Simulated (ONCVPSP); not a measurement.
**An odd input for ONCVPSP 4.0.1 (gallium)**

Command:

```bash
oncvpspnr.x < Ga.dat > Ga.out
```

Input:

```
# ATOM AND REFERENCE CONFIGURATION
# atsym  z   nc   nv     iexc    psfile
  Ga 31.00    6    2        4      upf
#
#   n    l    f
    1    0    2.00
    2    0    2.00
    2    1    6.00
    3    0    2.00
    3    1    6.00
    3    2   10.00
    4    0    2.00
    4    1    1.00
#
# PSEUDOPOTENTIAL AND OPTIMIZATION
# lmax
    2
#
#   l,   rc,      ep,       ncon, nbas, qcut
    0    1.95    0.00    3    7    3.30
    1    2.50    0.00    4    8    2.70
    2    1.85    0.05    4    9    5.60
#
# LOCAL POTENTIAL
# lloc, lpopt,  rc(5),   dvloc0
    4    5    1.65    6.00
#
# VANDERBILT-KLEINMAN-BYLANDER PROJECTORs
# l, nproj, debl
    0    2    2.90
    1    2    0.00
    2    2    1.80
#
# MODEL CORE CHARGE
# icmod, fcfact, rcfact
    3    5.50    1.75
#
# LOG DERIVATIVE ANALYSIS
# epsh1, epsh2, depsh
   -2.00    5.00    0.02
#
# OUTPUT GRID
# rlmax, drl
    6.00    0.01
#
# TEST CONFIGURATIONS
# ncnf
    4
# nvcnf
#   n    l    f
    2
    4    0    2.00
    4    1    0.00
#
    2
    4    0    1.00
    4    1    0.00
#
    2
    4    0    2.00
    4    1    0.50
#
    2
    4    0    1.00
    4    1    1.00
#
```

Output (end):

```
Reference configufation results
  iterations    30
  all-electron total energy (Ha)   -1.92456265D+03

Begin loop to  construct optimized pseudo wave functions
and semi-local pseudopoentials for all angular momenta

   Wellstate for l =  0  n =  6
     eigenvalue =   2.5799
     asymptotic potential =   3.0799
     half-point radius =  3.5583

Calculating optimized projector #   1

 for l=   0

    Fraction of norm inside rc  0.363858
    Optimizing pswf for qcut=   3.29 a_B^-1,  ecut=   5.43 Ha
    Residual kinetic energy error=  1.43D-03 Ha

    Energy error per electron        Cutoff
         Ha          eV             Ha
         0.01000     0.27211        3.49
         0.00100     0.02721        6.01
         0.00010     0.00272       33.02
         0.00001     0.00027       61.43

Calculating optimized projector #   2

 for l=   0

    Fraction of norm inside rc  0.120334
    Optimizing pswf for qcut=   3.29 a_B^-1,  ecut=   5.43 Ha
    Residual kinetic energy error=  6.68D-02 Ha

    Energy error per electron        Cutoff
         Ha          eV             Ha
         0.01000     0.27211        8.31
         0.00100     0.02721       32.38
         0.00010     0.00272       48.25
         0.00001     0.00027       71.71
oncvpsp: ERROR debl =   2.900
�������?
�[   0.000�k
for l=
```

Problem. This input was made by a single change from one that runs to its end. What was changed?

Solution. The change: debl of l = 1 set to 0.00 Ha. The program stops during the generation: "oncvpsp: ERROR debl = 2.900". (oncvpspnr.x prints a scalar-relativistic banner.)

Of two timed runs behind this (1 unconverged or failed), the shorter lasted 0.64 s of wall time and the longer 5.1 s, on one thread (processor not recorded).
